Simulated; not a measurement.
All-electron atom: Br III in [Ar] 3d10 4s1.75 4p3.25 (fractional occupations, a model configuration). Method: scalar-relativistic Kohn-Sham, OLYP, spin-polarised, spherical densities, point nucleus; open shells are filled with parallel spins first; computed with a radial shooting solver on a logarithmic mesh with Libxc functionals.

Unscreened Slater integrals over Kohn-Sham orbitals (eV). They are taken over the spin-up orbitals. Empty in this configuration: 5s.

integral     value
F0(4p,4p)   13.437
F2(4p,4p)   7.1398
F0(4p,4s)   14.331
G1(4p,4s)   9.6540
F0(4p,3d)   17.358
F2(4p,3d)   3.7021
G1(4p,3d)   1.2639
G3(4p,3d)   1.1615
F0(4p,5s)   7.5783
G1(4p,5s)  0.69394
F0(4s,4s)   15.469
F0(4s,3d)   19.631
G2(4s,3d)   1.7192
F0(4s,5s)   7.7196
G0(4s,5s)  0.42140
F0(3d,3d)   42.477
F2(3d,3d)   20.305
F4(3d,3d)   12.767
F0(3d,5s)   8.3175
G2(3d,5s)  0.23924
F0(5s,5s)   6.1703

Derived for the open shells (J is the average intra-shell exchange parameter used in DFT+U). 4p: J = F2/5 = 1.428 eV.

Timing: the run behind this took 0.27 s (wall time) on one thread of Arm Neoverse N1. The host was shared with other jobs.
